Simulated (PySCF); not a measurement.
CH₅FOSi, SMILES O[Si@@H](C)F. Heavy atoms are numbered as in [CH3:1][Si@H:2]([OH:3])[F:4]. Hydrogens are named by the atom that carries them.

Coordinates come from a B3LYP-D3(BJ)/def2-SVP optimisation. The structure was generated by enumeration; whether it is a known compound was not checked. The values are those of a single conformer.

These are PBE0/def2-TZVP run with PySCF values and carry that method's errors.

Atomic charges (e), one atom of each kind:

| atom | Mulliken | Löwdin | meta-Löwdin | IAO |
|---|---|---|---|---|
| C1 (CH3) | -0.52 | -0.46 | -0.64 | -0.79 |
| Si2 (SiH) | 0.68 | 0.05 | 1.26 | 1.42 |
| O3 (OH) | -0.53 | -0.12 | -0.75 | -0.80 |
| F4 | -0.33 | -0.02 | -0.52 | -0.55 |
| H on C1 | 0.14 | 0.13 | 0.13 | 0.16 |
| H on Si2 | -0.05 | -0.04 | -0.13 | -0.16 |
| H on O3 | 0.33 | 0.18 | 0.35 | 0.37 |

Computed Mayer and Wiberg (Löwdin basis) orders of the bonds:
| bond | Mayer | Wiberg |
|---|---|---|
| C1–Si2 | 1.01 | 1.22 |
| Si2–O3 | 1.20 | 1.69 |
| Si2–F4 | 1.07 | 1.66 |
